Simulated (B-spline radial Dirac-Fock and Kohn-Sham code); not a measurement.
## Auger decay of the 3p3/2 hole in Bh²⁺

System: the Bh²⁺ ion in the configuration 1s2 2s2 2p6 3s2 3p6 3d10 4s2 4p6 4d10 4f14 5s2 5p6 5d10 5f14 6s2 6p6 6d4 7s1 (predicted ground configuration).

Method: independent-particle rates on relativistic LDA orbitals of the hole state (multipoles up to L = 3, Coulomb Auger matrix elements, transition energies from Dirac-Fock). Computed with a radial atomic solver. Kinetic energies are configuration averages from the vacuum level; the two-hole energies are estimated from single-hole states.

| transition | kinetic energy (eV) | width (meV) | share (%) |
| --- | --- | --- | --- |
| M3-M5N6 | 181.8 | 3380 | 24.7 |
| M3-M5N7 | 212.0 | 4020 | 29.4 |
| M3-M4O3 | 301.7 | 163 | 1.2 |
| M3-M5O1 | 402.2 | 393 | 2.9 |
| M3-M5O2 | 502.9 | 451 | 3.3 |
| M3-M5O3 | 658.8 | 356 | 2.6 |
| M3-M5O4 | 807.2 | 124 | 0.9 |
| M3-M5O5 | 830.8 | 196 | 1.4 |
| M3-M5P1 | – | 83.2 | 0.6 |
| M3-M5P2 | 982.0 | 83.7 | 0.6 |
| M3-M5O6 | 1005.9 | 281 | 2.1 |
| M3-M5O7 | 1010.6 | 317 | 2.3 |
| M3-N1N3 | 2179.8 | 101 | 0.7 |
| M3-N2N3 | 2404.3 | 135 | 1.0 |
| M3-N3N3 | 2968.4 | 154 | 1.1 |
| M3-N1N7 | 3118.2 | 110 | 0.8 |
| M3-N3N4 | 3323.7 | 238 | 1.7 |
| M3-N2N7 | 3347.1 | 84.8 | 0.6 |
| M3-N3N5 | 3423.0 | 300 | 2.2 |
| M3-N3N6 | 3886.2 | 240 | 1.8 |
| M3-N3N7 | 3914.3 | 271 | 2.0 |
| M3-N4N7 | 4267.8 | 80.0 | 0.6 |
| M3-N6N7 | 4830.1 | 294 | 2.2 |
| M3-N7N7 | 4858.5 | 117 | 0.9 |

A dash stands for an energy that rests on an unreliable hole state.

Coster-Kronig rates are the weakest part of this model and often come out 1.5 to 2.5 times too large. The listed channels hold 88 % of the non-radiative rate. Summed by principal shells, of 13.7 eV in all: MMN 54.1 %, MMO 18.6 %, MNN 18.1 %, MNO 5.9 %, MMP 2.1 %, MNP 0.5 %.
